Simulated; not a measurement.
`O[SiH](F)C[SiH3]` → `C[SiH3]` + `O[Si]F`  (silylene formation by 1,1-elimination)

Gas-phase electronic energies from the program, PBE0-D4/def2-TZVP geometries. CCSD(T)/CBS is the MP2 limit (def2-TZVPP, def2-QZVPP) plus CCSD(T) − MP2 in def2-TZVPP, frozen cores. This one scheme is used for every species. DFT in def2-TZVPP. B3LYP here is the variant with VWN-RPA as its local correlation; programs differ in this. Each species was taken in one conformer, which may not be the lowest.

`O[SiH](F)C[SiH3]`:

Cartesian coordinates in Å:
```
O 1.774 0.061 2.065
Si 0.375 0.318 1.263
F -0.805 -0.506 1.963
C 0.429 -0.215 -0.509
Si -1.164 0.028 -1.472
H 2.171 -0.811 2.044
H 0.086 1.756 1.428
H 1.227 0.349 -1.005
H 0.704 -1.275 -0.563
H -0.941 -0.249 -2.916
H -1.638 1.431 -1.331
H -2.219 -0.886 -0.967
```

`C[SiH3]`:

Cartesian coordinates in Å:
```
C -0.905 -0.028 -0.393
Si 0.810 0.025 0.351
H -0.901 -0.572 -1.339
H -1.277 0.982 -0.583
H -1.605 -0.525 0.282
H 1.315 -1.352 0.607
H 0.802 0.764 1.643
H 1.762 0.706 -0.568
```

`O[Si]F`:

```xyz
4

O    -0.420   -0.742   -0.494
Si    0.747    0.399   -0.622
F     0.625    1.149    0.809
H    -0.951   -0.806    0.307
```

Problem. Is it downhill or uphill in electronic energy at CCSD(T)/CBS, and by how much? (Best estimate.)

Solution. The program gave: Uphill: ΔE = +150.2 kJ/mol.

Problem. What do these levels give: PBE-D4, PBE0-D4, B3LYP-D4, ωB97M-V, PBE0, MP2/def2-TZVPP, SCS-MP2/def2-TZVPP, CCSD/def2-TZVPP, CCSD(T)/def2-TZVPP, HF/def2-QZVPP, MP2/def2-QZVPP, MP2/CBS(def2)? (Best estimate.)

Solution. The calculation gave: PBE-D4 136.3, PBE0-D4 154.4, B3LYP-D4 136.1, ωB97M-V 137.3, PBE0 145.3, MP2/def2-TZVPP 159.0, SCS-MP2/def2-TZVPP 149.8, CCSD/def2-TZVPP 144.9, CCSD(T)/def2-TZVPP 145.7, HF/def2-QZVPP 143.0, MP2/def2-QZVPP 161.5, MP2/CBS(def2) 163.6 kJ/mol.

Largest T1 diagnostic among the species: 0.015.

From PBE to PBE0 (25 % exact exchange), in def2-TZVPP and without D4, ΔE moves by +19.4 kJ/mol. The D4 term adds +16.5 kJ/mol with B3LYP and +9.1 kJ/mol with PBE0; it sums over pairs of atoms, weighted by their polarisabilities, and B3LYP, whose exchange is more repulsive, gets the larger term.

Wall-clock times of runs on species here (4 to 12 atoms): PBE-D4/def2-TZVPP single point (3 runs), 0.75 to 4.1 s each on 2 to 4 threads; B3LYP-D4/def2-TZVPP single point (3 runs), 0.9 to 9 s each on 2 to 4 threads; wB97M-V/def2-TZVPP single point (3 runs), 2.7 to 21 s each on 2 to 4 threads; CCSD(T)/def2-QZVPP single point, 5 s on one NVIDIA H100 GPU, with 2 threads; PBE0-D4/def2-TZVP relaxation (3 runs), 2.9 to 72 s each on 2 to 4 threads; MP2/def2-QZVPP single point, 50 s on 4 threads. They ran on Arm Neoverse V1 or Arm Neoverse V2 (where recorded). Some hosts and some GPUs were shared, and the program was a development build.
